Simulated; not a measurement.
Consider the ligand exchange at the Si–C bond: `[SiH3]C1=NC1` + `OC1=CS1` → `[SiH3]OC1=CS1` + `C1=NC1`.

Gas-phase electronic energies from the program, PBE0-D4/def2-TZVP geometries. CBS: MP2 limit from def2 TZ/QZ plus the TZ coupled-cluster correction, frozen cores. Functionals use def2-TZVPP. B3LYP here is the variant with VWN-RPA as its local correlation; programs differ in this. One conformer a species, not always the lowest.

```tsv
level	ΔE (kcal/mol)	difference from CCSD(T)/CBS
PBE-D4	-14.9	3.3
r2SCAN-D4	-17.1	1.1
PBE0-D4	-15.9	2.3
B3LYP-D4	-18.2	0.0
ωB97X-V	-17.6	0.6
PBE	-14.4	3.8
HF/def2-TZVPP	-20.4	-2.2
SCS-MP2/def2-TZVPP	-19.1	-0.9
CCSD/def2-TZVPP	-18.3	-0.1
CCSD(T)/def2-TZVPP	-18.1	0.1
HF/def2-QZVPP	-20.7	-2.5
MP2/def2-QZVPP	-18.8	-0.6
SCS-MP2/def2-QZVPP	-19.2	-1.0
HF/CBS(def2)	-20.7	-2.5
MP2/CBS(def2)	-18.8	-0.6
CCSD/CBS(def2)	-18.5	-0.3
CCSD(T)/CBS	-18.2	0
```

Largest T1 diagnostic among the species: 0.013.

From PBE to PBE0 (25 % exact exchange), in def2-TZVPP and without D4, ΔE moves by −1.0 kcal/mol. The D4 term adds −0.7 kcal/mol with B3LYP and −0.4 kcal/mol with PBE0; it sums over pairs of atoms, weighted by their polarisabilities, and B3LYP, whose exchange is more repulsive, gets the larger term. In def2-TZVPP, CCSD(T) changes the Hartree–Fock value by +2.3 kcal/mol (the triples alone add +0.3 kcal/mol) and MP2 changes it by +1.8 kcal/mol.

CCSD(T)/CBS has its own doubt, a few kJ/mol and more with outer-core shells, so smaller differences from it don't rank the levels.

Wall-clock times of runs on species here (6 to 9 atoms): PBE-D4/def2-TZVPP single point (4 runs), 1.1 to 2.3 s each on 2 to 4 threads; r2SCAN-D4/def2-TZVPP single point (4 runs), 2.2 to 4.4 s each on 2 to 4 threads; MP2/def2-QZVPP single point (4 runs), 6 to 17 s each on 2 to 4 threads; PBE0-D4/def2-TZVP vibrational analysis (3 runs), 30 to 68 s each on 2 threads. They ran on Arm Neoverse V1 or Intel Xeon 6975P-C. The hosts were shared, so the times are rough. The program was a development build.
